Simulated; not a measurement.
Valence configurations of Cf+ (all share [Rn]). Calculated with a radial shooting solver on a logarithmic mesh with Libxc functionals: Dirac Kohn-Sham, PBE, spin-unpolarised, spherical densities, point nucleus; open shells fill j = l - 1/2 first. Energies are relative to 5f10 7s1; eigenvalues in eV.

valence,E (eV),e(5f5/2),e(5f7/2),e(6d3/2),e(7p1/2),e(7s1/2)
5f10 7s1,0.000,-11.251,-9.643,-,-,-9.353
5f9 7s2,2.206,-16.718,-15.007,-,-,-10.772
5f9 6d1 7s1,4.115,-15.188,-13.484,-8.044,-,-10.092
5f8 6d2 7s1,10.949,-19.265,-17.466,-9.206,-,-10.696
5f8.5 6d1.5 7s1,7.180,-17.211,-15.459,-8.633,-,-10.409
5f9 7s1 7p1,6.130,-17.808,-16.093,-,-7.431,-11.394
5f10 7p1,3.466,-12.383,-10.771,-,-6.534,-
5f9 7s1.5 7p0.5,4.158,-17.268,-15.556,-,-7.164,-11.089
5f8 6d1 7s1 7p1,13.810,-21.987,-20.179,-11.061,-7.783,-12.007
5f7 7s2 7p2,29.667,-31.107,-29.186,-,-9.562,-14.521

NIST lists [Rn] 5f10 7s1 as the ground configuration; this level of theory agrees among the configurations tried. The energies are those of spherical spin-averaged densities, not of single terms.

Cost: 10 timed runs behind this took 0.24 to 0.29 s of wall time each (median 0.27 s), on one thread (processor not recorded).
